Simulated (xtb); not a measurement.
Species: SnF$_{3}$, net charge 0, doublet state. It need not be the lowest isomer of its formula. SMILES: [F][Sn]([F])[F]

Atoms: Sn1, F2, F3, F4. Bonds: Sn1-F2, Sn1-F3, Sn1-F4.

Optimised bond lengths (Å) and angles (degrees) at several levels: GFN-FF with xtb; GFN1-xTB with xtb; GFN2-xTB with xtb.

```
coordinate  GFN-FF  GFN1-xTB  GFN2-xTB
----------  ------  --------  --------
Sn1-F2       1.894     2.011     2.185
F2-Sn1-F3     94.6     109.6     117.7
```
